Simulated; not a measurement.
Question: Neutral radium, configuration [Rn] 7s1 7p1 (not the ground configuration). All-electron calculation, scalar-relativistic Kohn-Sham, PBE, spin-polarised, spherical densities, point nucleus; open shells are filled with parallel spins first (spin-orbit coupling, left out, can overturn this in heavy ions). Program: a radial shooting solver on a logarithmic mesh with Libxc functionals. Some entries of the table are withheld. Estimate them.

orbital  occ.  eigenvalue (hartree)  <1/r> (bohr^-1)  <r^2> (bohr^2)
1s up       1             -3830.947            113.8       0.0002957
1s down     1             -3830.947            113.8       0.0002957
2s up       1             -704.0688            26.77        0.004446
2s down     1             -704.0687            26.77        0.004446
2p up       3             -592.9317            22.83        0.003896
2p down     3             -592.9316            22.83        0.003896
3s up       1             -174.6817            9.896         0.02850
3s down     1             -174.6816            9.896         0.02850
3p up       3             -143.4760            8.773         0.03012
3p down     3             -143.4759            8.773         0.03012
3d up       5             -114.6204            8.180         0.02502
3d down     5             -114.6203            8.180         0.02502
4s up       1             -42.89245            4.297          0.1333
4s down     1             -42.89220            4.297          0.1333
4p up       3             -32.68733            3.815          0.1543
4p down     3             -32.68705            3.815          0.1543
4d up       5             -21.81322            3.443          0.1700
4d down     5             -21.81291            3.443          0.1700
4f up       7             -10.06063            3.086          0.1772
4f down     7             -10.06031            3.086          0.1772
5s up       1              -8.95641            1.892          0.5980
5s down     1              -8.95581            1.892          0.5980
5p up       3              -5.91229            1.633          0.7653
5p down     3              -5.91158            1.633          0.7652
5d up       5              -2.58959            1.322           1.130
5d down     5              -2.58838            1.322           1.129
6s up       1              -1.33216              (1)           3.133
6s down     1              -1.32892              (2)           3.124
6p up       3              -0.65585           0.6130           4.937
6p down     3              -0.65012           0.6158           4.879
7s up       1              -0.15790           0.2683           24.05
7p up       1              -0.06721           0.1937           45.36

Answer: 
(1) 6s up <1/r> (bohr^-1): 0.7793
(2) 6s down <1/r> (bohr^-1): 0.7800

Run time: the run behind this needed 0.47 s on one thread of Arm Neoverse N1. The host was shared with other jobs.
